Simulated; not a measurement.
Reactions of F2H4SiSn (`[F][SnH]([F])[SiH3]`).

Isolated molecules relaxed with PBE0-D4/def2-TZVP; ΔE leaves out vibrations. CCSD(T)/CBS is the MP2 limit (def2-TZVPP, def2-QZVPP) plus CCSD(T) − MP2 in def2-TZVPP, frozen cores. This one scheme is used for every species. Open shells (•) are unrestricted, without spin–orbit coupling. Elements past krypton have def2 core potentials. For In, Sn outer-core shells are correlated without core-valence functions, which leaves a few kJ/mol of doubt a bond. One conformer a species, not always the lowest.

```
                                                                                           reaction  MP2/CBS(def2) (kJ/mol)
               `[F][SnH]([F])[SiH3]` + `C=C[Si](N)(O)Cl` → `C=C[Si](N)(Cl)O[SiH3]` + `[F][SnH2][F]`                     -74
`[F][SnH]([F])[SiH3]` + `[OH][In]([Cl])[O][SiH3]` → `[SiH3][O][In]([Cl])[O][SiH3]` + `[F][SnH2][F]`                     -67
                                  `[F][SnH]([F])[SiH3]` + `C#CF` → `[F][SnH]([F])[F]` + `C#C[SiH3]`                    -208
                                   `[F][SnH]([F])[SiH3]` + `[SiH3]`• → `[F][Sn]([F])[SiH3]`• + SiH₄                     -92
```

(1) Give the CCSD(T)/CBS values in the same order. (An estimate is asked.)

Largest T1 diagnostic: 0.018, for `[F][Sn]([F])[SiH3]`•.

Results:

(1) Computed: -72, -65, -198, -92 kJ/mol.

Wall-clock times of runs on species here (4 to 15 atoms): PBE0-D4/def2-TZVPP single point (12 runs), 0.45 to 18 s each on 2 to 4 threads, plus one NVIDIA H100 GPU for 2 of the runs; PBE0-D4/def2-TZVP vibrational analysis (9 runs), 9 s to 4.5 min each on 2 to 4 threads. They ran on various AMD EPYC, Arm Neoverse and Intel Xeon processors (where recorded). Some hosts and some GPUs were shared with other jobs. The program was a development build.
